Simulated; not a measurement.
Exchange energies: the exact (Fock) value of the Kohn-Sham orbitals and density-functional approximations, as 100 (|E| - |E exact|)/|E exact|, negative where the magnitude is too small. Species: Bi3+ [Hg]; Tl+ [Hg]; N4+ [He] 2s1; No2+ [Rn] 5f14; Cs51+ [He] 2s2. All-electron calculation, non-relativistic Kohn-Sham, r2SCAN, spin-polarised, spherical densities, point nucleus; meta-GGA in the generalised Kohn-Sham scheme. Program: a radial shooting solver on a logarithmic mesh with Libxc functionals. Every spin shell is full or empty, so the densities are truly spherical. Functionals are evaluated on that one density, not self-consistently.

| functional | Bi3+ | Tl+ | N4+ | No2+ | Cs51+ |
|---|---|---|---|---|---|
| exact (hartree) | -365.421 | -351.947 | -4.67165 | -511.601 | -44.4610 |
| LDA | -3.77 | -3.78 | -13.32 | -3.37 | -12.38 |
| RPBE | -0.25 | -0.22 | +0.25 | -0.21 | +0.56 |
| PW91 | +0.02 | +0.04 | -1.03 | +0.06 | -0.57 |
| PW86 | -0.42 | -0.39 | +0.37 | -0.44 | +0.75 |
| OPTX | +1.92 | +1.91 | -0.19 | +2.21 | 0.00 |
| WC | -0.64 | -0.62 | -3.36 | -0.53 | -2.87 |
| AM05 | -3.57 | -3.59 | -10.40 | -3.22 | -9.80 |
| B86b | -0.02 | 0.00 | -0.45 | 0.00 | -0.04 |
| revTPSS | -0.92 | -0.90 | +0.22 | -0.86 | +0.34 |
| SCAN | +0.04 | +0.06 | -0.13 | +0.02 | -0.47 |
| Tao-Mo | -0.85 | -0.83 | +0.46 | -0.80 | +0.73 |
| TASK | -1.80 | -1.81 | -1.58 | -1.63 | -3.51 |

Timing: 5 timed runs behind this took 0.06 to 0.3 s of wall time each (median 0.26 s), on one thread of Arm Neoverse V2. The hosts were shared with other jobs.
